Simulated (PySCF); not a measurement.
NICS in rings of unrelated molecules.

NICS is the negative of the GIAO shielding at a point without a nucleus: at the ring centre (0) and 1 Å above and below it (1); zz is the component along the ring normal. Level: GIAO PBE0/pcSseg-1 (PySCF, non-relativistic, gas phase) on the GFN2-xTB geometries, one conformer each. Atom numbers follow the mapped SMILES.

**Question.** Order these rings by mean NICS(1)zz, lowest (most negative) first (ppm).
A. ring C3–C4–C5–N8–N9–N10 in `[CH2:1]=[CH:2][c:3]1[cH:4][c:5]([S:6][CH3:7])[n:8][n:9][n:10]1`
B. ring C4–C5–N6–N7–N8–C9 in `[CH3:1][C:2](=[O:3])[c:4]1[cH:5][n:6][n:7][n:8][c:9]1[CH3:10]`
C. ring C3–C4–C5–N6–C10 in `[CH:1]#[C:2][C@@H:3]1[CH2:4][CH2:5][N:6]2[CH2:7][CH2:8][CH2:9][C@@H:10]12`
D. ring C5–C6–C7–C8–C9–C10 in `[CH3:1][N:2]([CH3:3])[CH2:4][c:5]1[cH:6][cH:7][cH:8][cH:9][cH:10]1`
E. ring C3–C4–N5–N6–C7–N10 in `[CH2:1]=[CH:2][c:3]1[cH:4][n:5][n:6][c:7]([O:8][CH3:9])[n:10]1`
F. ring C3–C4–C5–C7–N8 in `[F:1][CH2:2][C@@H:3]1[CH2:4][C@H:5]([F:6])[CH2:7][NH:8]1`
G. ring C4–C5–O6–C7–C8–O9 in `[F:1]/[CH:2]=[CH:3]\[C:4]1=[CH:5][O:6][CH:7]=[CH:8][O:9]1`

**Answer.** D (-28.6), B (-26.6), E (-21.7), A (-20.5), F (-5.9), C (-2.8), G (22.2).

```json
{"SMILES": "CN(C)Cc1ccccc1", "ring": "6-membered carbocycle; formal bonds all aromatic", "NICS(0)": "-8.3", "NICS(1)": "-11.2", "NICS(1)zz": "-28.6", "HOMA": "1.00", "rms pucker (Å)": "0.00", "ring atoms with four or more neighbours": "0"}
{"SMILES": "CC(=O)c1cnnnc1C", "ring": "6-membered ring with 3 N; formal bonds all aromatic", "NICS(0)": "-4.6", "NICS(1)": "-11.4", "NICS(1)zz": "-26.6", "HOMA": "0.95", "rms pucker (Å)": "0.01", "ring atoms with four or more neighbours": "0"}
{"SMILES": "C=Cc1cnnc(OC)n1", "ring": "6-membered ring with 3 N; formal bonds all aromatic", "NICS(0)": "-3.3", "NICS(1)": "-9.6", "NICS(1)zz": "-21.7", "HOMA": "0.98", "rms pucker (Å)": "0.00", "ring atoms with four or more neighbours": "0"}
{"SMILES": "C=Cc1cc(SC)nnn1", "ring": "6-membered ring with 3 N; formal bonds all aromatic", "NICS(0)": "-1.9", "NICS(1)": "-9.3", "NICS(1)zz": "-20.5", "HOMA": "0.96", "rms pucker (Å)": "0.00", "ring atoms with four or more neighbours": "0"}
{"SMILES": "FC[C@@H]1C[C@H](F)CN1", "ring": "5-membered ring with N; formal bonds all single", "NICS(0)": "-6.4", "NICS(1)": "-3.5", "NICS(1)zz": "-5.9", "HOMA": "–", "rms pucker (Å)": "0.17", "ring atoms with four or more neighbours": "4"}
{"SMILES": "C#C[C@@H]1CCN2CCC[C@@H]12", "ring": "5-membered ring with N; formal bonds all single", "NICS(0)": "-7.9", "NICS(1)": "-4.2", "NICS(1)zz": "-2.8", "HOMA": "–", "rms pucker (Å)": "0.18", "ring atoms with four or more neighbours": "4"}
{"SMILES": "F/C=C\\C1=COC=CO1", "ring": "6-membered ring with 2 O; formal bonds 2 double, 4 single", "NICS(0)": "9.0", "NICS(1)": "5.7", "NICS(1)zz": "22.2", "HOMA": "-0.80", "rms pucker (Å)": "0.00", "ring atoms with four or more neighbours": "0"}
```

NICS(0) gives another order. The isotropic NICS(1) gives another order. Over the 5 rings with a HOMA value its correlation coefficient with NICS(1)zz is -0.99. HOMA uses Krygowski's 1993 parameters; it is left out where a ring has a four-coordinate atom, a triple bond, no multiple bond or a kind of bond without parameters. NICS(1) and NICS(1)zz are means over the two faces.

Timing: 7 timed runs behind this (PBE0/pcSseg-1 NMR shielding; inputs of 14 to 23 atoms) needed 31 s to 2.4 min of wall time each (median 41 s), on one thread of Arm Neoverse V1 or Intel Xeon Platinum 8259CL (where recorded). Some hosts were shared with other jobs.
